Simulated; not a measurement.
Results of a calculation; reference values are marked as such.
Lu V, configuration [Xe] 4f13 (the NIST ground configuration). Code: a radial shooting solver on a logarithmic mesh with Libxc functionals. Model: Dirac Kohn-Sham, LDA (Slater exchange, Perdew-Wang correlation), spin-unpolarised, spherical densities, point nucleus; open shells are shared between the two j in proportion to 2j + 1.

X-ray form factor f0, the Fourier transform of the density (f0(0) = 67):

sin(theta)/lambda (1/angstrom)  f0 (electrons)
0.05                                    66.469
0.1                                     64.940
0.15                                    62.591
0.2                                     59.668
0.25                                    56.427
0.3                                     53.093
0.4                                     46.745
0.5                                     41.250
0.6                                     36.626
0.8                                     29.349
1                                       24.029
1.25                                    19.562
1.5                                     16.781
2                                       13.266

Time and hardware: the calculation behind this took 0.21 s on one thread (processor not recorded).
